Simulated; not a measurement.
The numbers below are computed, except where a source is named.
Hs13+, configuration [Rn] 5f9 (the NIST ground configuration). Code: a radial shooting solver on a logarithmic mesh with Libxc functionals. Model: scalar-relativistic Kohn-Sham, r2SCAN, spin-polarised, spherical densities, finite nucleus; open shells are filled with parallel spins first (spin-orbit coupling, left out, can overturn this in heavy ions); meta-GGA in the generalised Kohn-Sham scheme; Fermi nuclear charge, rms radius 5.97 fm (estimated from 0.836 A^(1/3) + 0.57 fm).

Unscreened Slater integrals over Kohn-Sham orbitals (cm^-1). They are taken over the spin-up orbitals.

\begin{tabular}{lr}
integral & value \\ \hline
F0(6p,6p) & 177260 \\
F2(6p,6p) & 97898 \\
F0(6p,5f) & 204450 \\
F2(6p,5f) & 86410 \\
G2(6p,5f) & 39251 \\
G4(6p,5f) & 32513 \\
F0(6p,6s) & 189550 \\
G1(6p,6s) & 116510 \\
F0(5f,5f) & 272020 \\
F2(5f,5f) & 140570 \\
F4(5f,5f) & 94577 \\
F6(5f,5f) & 70642 \\
F0(5f,6s) & 229070 \\
G3(5f,6s) & 58149 \\
F0(6s,6s) & 206820 \\
\end{tabular}

Derived for the open shells (J is the average intra-shell exchange parameter used in DFT+U). 5f: F4/F2 = 0.673, F6/F2 = 0.503, J = (286 F2 + 195 F4 + 250 F6)/6435 = 11860 cm^-1.

The run behind this took 0.31 s (wall time) on one thread (processor not recorded).
